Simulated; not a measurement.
A nudged elastic band was laid between two geometries of CH3BBrGeN (8 atoms, charge 0, multiplicity 1).

Theory: RKS PBE-D4/def2-SVP.

```yaml
movable_images: 5
climbing_image: yes
spring: 5.0 eV/Å²
optimiser: quadratic models (default)
start_path: through a guess of the saddle point
force_threshold: 0.05 eV/Å
iteration_limit: 60
end_points: relaxed
```

First end point:

```xyz
8
Properties=species:S:1:pos:R:3
Br -2.918 -0.200 1.060
B -1.145 0.114 0.456
N -0.227 1.107 1.031
C 0.900 0.730 0.485
Ge 0.302 -0.686 -0.834
H 1.868 1.187 0.799
H 0.388 -0.199 -2.308
H 0.924 -2.109 -0.745
```

Last end point:

```xyz
8
Properties=species:S:1:pos:R:3
Br -2.349 -0.567 0.770
B -0.815 0.303 -0.013
N -0.190 1.516 0.501
C 0.803 0.666 0.449
Ge 1.002 -0.643 -1.166
H 1.675 0.712 1.144
H -0.685 -0.018 -1.297
H 0.651 -2.027 -0.443
```

Task: Which bonds break or form, and what moves?

Result: No bond is made or broken.

Task: What energy profile does the band end with?

Result: It converged. The highest image is number 4 of 0 to 6, 0.75 eV above the first end and 0.62 eV above the last; the last end lies 0.13 eV above the first. A vibrational analysis at the climbing image gives one clearly imaginary mode, 368i cm⁻¹: a first-order saddle point.

```tsv
image	path coordinate (Å)	energy (eV)
0	0.00	0.00
1	0.42	0.01
2	0.84	0.16
3	1.26	0.54
4	1.69	0.75
5	2.22	0.58
6	2.76	0.13
```

Task: What is the geometry of the highest image?

Result: 
```xyz
8
Properties=species:S:1:pos:R:3
Br -2.475 -0.457 1.057
B -0.874 0.315 0.358
N -0.253 1.556 0.535
C 0.795 0.699 0.451
Ge 0.723 -0.626 -0.960
H 1.653 0.740 1.158
H -0.314 -0.145 -2.001
H 0.838 -2.139 -0.654
```

Task: What are the harmonic wavenumbers there?

Result: 368i, 118, 222, 264, 337, 365, 430, 519, 638, 737, 784, 914, 1153, 1178, 1418, 2058, 2115, 2990 cm⁻¹.

Time of the run: 3.4 min on 2 threads of Arm Neoverse V1 (shared host), peak memory 0.16 GiB.
